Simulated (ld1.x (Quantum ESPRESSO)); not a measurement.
Logarithmic derivatives: silicon, PAW

| Quantity | Value |
| --- | --- |
| Element | silicon (Si) |
| Generator | ld1.x (Quantum ESPRESSO) 7.5 |
| Type | PAW |
| Functional | PBEsol |
| Relativity | scalar-relativistic |
| Frozen core | [Ne] |
| Valence charge | 4 |
| Reference configuration | 3s2 3p2 |
| Partial waves | 3s (bound): rcut 1.90, rcutus 2.00 bohr; 3s channel at 2.65 Ry: rcut 1.90, rcutus 2.00 bohr; 3p (bound): rcut 2.25, rcutus 2.45 bohr; 3p channel at 4.05 Ry: rcut 2.25, rcutus 2.45 bohr |
| Local potential | all-electron potential smoothed inside 1.60 bohr (lloc = -1) |
| Core correction | a·sin(br)/r model core, default radius (core density twice the valence density) |
| Augmentation charge | PSQ, inside the norm-conserving radii |

The phase is arctan(r·u′/u) with u = r·R(r), unwrapped; energies in Ry, scanned from -3 to 5 Ry. A pole is an energy at which the radial function vanishes at the test radius. The pseudo phase is shifted by a multiple of π to meet the all-electron one at the reference energy, and phase errors are pseudo minus all-electron; the curves can meet again beyond the range given. Levels narrower than the energy grid can be missing from the lists of poles.

**Question.** For each channel, where are the poles, and over which energies does the pseudopotential scatter like the atom?

**Answer.**

| channel | radius (bohr) | reference energy (Ry) | poles, all-electron | poles, pseudo | unbroken range about the reference energy with phases within 0.05 rad | phase error 1 Ry above the reference energy (rad) |
| --- | --- | --- | --- | --- | --- | --- |
| s | 2.66 | -0.79 | 0.06 | 0.06 | the whole range | -0.000 |
| p | 2.66 | -0.30 | 0.90 | 0.90 | the whole range | -0.001 |

Phases in the p channel:

```json
{"E (Ry)": "-3.00", "all-electron": "1.326", "pseudo": "1.325"}
{"E (Ry)": "-2.52", "all-electron": "1.296", "pseudo": "1.295"}
{"E (Ry)": "-2.04", "all-electron": "1.250", "pseudo": "1.249"}
{"E (Ry)": "-1.56", "all-electron": "1.173", "pseudo": "1.171"}
{"E (Ry)": "-1.08", "all-electron": "1.006", "pseudo": "1.005"}
{"E (Ry)": "-0.60", "all-electron": "0.442", "pseudo": "0.441"}
{"E (Ry)": "-0.12", "all-electron": "-0.934", "pseudo": "-0.934"}
{"E (Ry)": "0.36", "all-electron": "-1.398", "pseudo": "-1.399"}
{"E (Ry)": "0.84", "all-electron": "-1.557", "pseudo": "-1.558"}
{"E (Ry)": "1.32", "all-electron": "-1.649", "pseudo": "-1.651"}
{"E (Ry)": "1.80", "all-electron": "-1.728", "pseudo": "-1.730"}
{"E (Ry)": "2.28", "all-electron": "-1.819", "pseudo": "-1.822"}
{"E (Ry)": "2.76", "all-electron": "-1.967", "pseudo": "-1.971"}
{"E (Ry)": "3.24", "all-electron": "-2.315", "pseudo": "-2.321"}
{"E (Ry)": "3.72", "all-electron": "-3.339", "pseudo": "-3.342"}
{"E (Ry)": "4.20", "all-electron": "-4.156", "pseudo": "-4.157"}
{"E (Ry)": "4.68", "all-electron": "-4.418", "pseudo": "-4.420"}
```

Cost: the run behind this took 0.83 s of wall time on one thread (processor not recorded).
